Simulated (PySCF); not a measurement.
Choosing a molecule for a target property.

Each SMILES stands for a single optimised conformer of the isolated species (atoms past krypton carry core potentials, spin–orbit coupling is left out); the electronic structure was computed with PySCF and density fitting.

Dipoles, sizes and rotational constants follow the conformer. The torsions of the flexible species, by atom-mapped SMILES:
- `[Cl:1][B:2]([Cl:3])[CH:4]=[C:5]1[CH2:6][CH2:7][CH2:8]1`: Cl1–B2–C4–C5 180°
- `[CH2:1]=[C:2](/[CH:3]=[CH:4]/[CH3:5])[B:6]([Cl:7])[Cl:8]`: C1–C2–C3–C4 165°, C1–C2–B6–Cl7 145°
- `[CH3:1][CH2:2][O:3][CH:4]=[O:5]`: C1–C2–O3–C4 175°, C2–O3–C4–O5 0°
- `[CH2:1]=[CH:2][c:3]1[cH:4][cH:5][cH:6][cH:7][cH:8]1`: C1–C2–C3–C4 0°

The conformers of `C1=CC2C3C=CC1C23` aren't listed.

Question: Wanted: electronic spatial extent ⟨r²⟩ about the centre of nuclear charge above 1700 bohr² (wB97X-D/def2-SVPD) and lowest singlet excitation above 4.6 eV (TDDFT wB97X-D/def2-SVPD), at PBE0-D3(BJ)/def2-SVP geometries. Which candidate meets both?
A. `C=C(/C=C/C)B(Cl)Cl`
B. `ClB(Cl)C=C1CCC1`
C. `CCOC=O`
D. `C=Cc1ccccc1`
E. `C[N+]#[C-]->[Cu][Br]`

Answer: B. Computed values:
```csv
species,electronic spatial extent ⟨r²⟩ about the centre of nuclear charge,lowest singlet excitation
CCOC=O,482 bohr²,5.93 eV
C=Cc1ccccc1,990 bohr²,5.03 eV
C[N+]#[C-]->[Cu][Br],1682 bohr²,4.75 eV
C=C(/C=C/C)B(Cl)Cl,1719 bohr²,4.52 eV
ClB(Cl)C=C1CCC1,1780 bohr²,5.34 eV
```

Question: Wanted: lowest triplet excitation (Tamm–Dancoff) between 4 eV and 5 eV (TDA wB97X-D/def2-SVPD) and smallest rotational constant below 5 GHz (PBE0-D3(BJ)/def2-SVP), at PBE0-D3(BJ)/def2-SVP geometries. Which candidate meets both?
A. `C[N+]#[C-]->[Cu][Br]`
B. `CCOC=O`
C. `[H][Sn]([H])([H])[OH]`
D. `C=Cc1ccccc1`

Answer: A. Computed values:
```
              species  lowest triplet excitation (Tamm–Dancoff)  smallest rotational constant
          C=Cc1ccccc1                                   3.30 eV                     1.189 GHz
 C[N+]#[C-]->[Cu][Br]                                   4.54 eV                     0.595 GHz
               CCOC=O                                   5.42 eV                     2.596 GHz
[H][Sn]([H])([H])[OH]                                   5.85 eV                     7.540 GHz
```

Question: Wanted: HOMO energy above -8 eV (wB97X-D/def2-SVPD) and static isotropic polarisability below 104 au (wB97X-D/def2-SVPD), at PBE0-D3(BJ)/def2-SVP geometries. Which candidate meets both?
A. `C=C(/C=C/C)B(Cl)Cl`
B. `ClB(Cl)C=C1CCC1`
C. `[H][Sn]([H])([H])[OH]`
D. `[SnH3][N]1CCCC1`
E. `C1=CC2C3C=CC1C23`

Answer: D. Computed values:
```
              species  HOMO energy  static isotropic polarisability
[H][Sn]([H])([H])[OH]    -10.18 eV                          46.1 au
      ClB(Cl)C=C1CCC1     -9.52 eV                         101.7 au
   C=C(/C=C/C)B(Cl)Cl     -8.63 eV                         105.6 au
     C1=CC2C3C=CC1C23     -8.37 eV                          81.0 au
      [SnH3][N]1CCCC1     -7.85 eV                          96.0 au
```

Wall times: PBE0-D3(BJ)/def2-SVP geometry optimisation (4 runs, 6 to 16 atoms), 7.6 to 74 s each; TDDFT wB97X-D/def2-SVPD (8 runs, 6 to 17 atoms), 12 s to 2.4 min each. They ran on one thread of various Arm Neoverse and Intel Xeon processors (where recorded). This isn't a like-for-like benchmark. Some hosts were shared with other jobs.
